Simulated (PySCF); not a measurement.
C4HFNO2S (charge -1).
Geometry (GFN2-xTB, Å), atoms numbered from 1 in this order:
```
atom  x, y, z in Å
O1     2.861    0.963   -0.656
C2     2.191    0.035   -0.226
O3     2.504   -1.095    0.188
C4     0.649    0.177   -0.134
N5    -0.240    1.071   -0.399
C6    -1.466    0.606   -0.099
F7    -2.540    1.404   -0.309
C8    -1.554   -0.653    0.403
S9     0.039   -1.318    0.512
H10   -2.434   -1.187    0.697
```

The closed-shell SCF was solved with PySCF and density fitting under several settings on one GFN2-xTB geometry (grid level 2 and gas phase unless stated).

```
         settings  basis functions  SCF cycles     E (Eh)  HOMO (eV)  LUMO (eV)
    PBE0/pcSseg-1              165          17  -855.6360      -2.24       2.81
wB97X-D/def2-SVPD              204          16  -855.7329      -4.52       4.29
```

**Question.** Estimate the rows for these settings: (1) OLYP/6-31G; (2) KT2/ANO-RCC-VDZP, grid level 4; (3) PW91/6-311+G(2d,p), IEF-PCM tetrahydrofuran, fitting basis def2-qzvpp-jkfit, start guess vsap.

**Answer.** 
```
                                                                                     settings  basis functions  SCF cycles     E (Eh)  HOMO (eV)  LUMO (eV)
                                                                                   OLYP/6-31G               87          19  -855.9960       0.00       2.49
                                                               KT2/ANO-RCC-VDZP, grid level 4              135          20  -866.4875      -0.86       2.15
PW91/6-311+G(2d,p), IEF-PCM tetrahydrofuran, fitting basis def2-qzvpp-jkfit, start guess vsap              257          18  -856.4314      -5.04      -1.63
```

**Question.** Over all rows, what range does the HOMO–LUMO gap span?

**Answer.** From 2.49 eV (OLYP/6-31G) to 8.81 eV (wB97X-D/def2-SVPD). The functional of the narrowest has no exact exchange, that of the widest range-separated exact exchange.

wB97X-D ran without the empirical dispersion term, which would shift the total energy alone. Cycle counts include a coarse-grid stage where the run had one. All basis functions are spherical, in the Pople sets too. KT2 was designed for NMR shieldings or shifts; total energies of different functionals aren't comparable. ANO-RCC sets were contracted for a scalar-relativistic Hamiltonian, but ran non-relativistically here. The HOMO energy is positive at OLYP/6-31G; such an orbital is held in place by the finite basis. Geometry: GFN2-xTB; no vibrations or thermal averaging.

Wall time of the runs with 10 atoms in the input: OLYP/6-31G NMR shielding, 51 s; PBE0/pcSseg-1 NMR shielding, 59 s; TDDFT wB97X-D/def2-SVPD, 95 s; PW91/6-311+G(2d,p) NMR shielding, 1.8 min; KT2/ANO-RCC-VDZP NMR shielding, 5.4 min. They ran on one thread of AMD EPYC (where recorded). Each time covers all that its run computed. Some hosts were shared, so the times are rough.
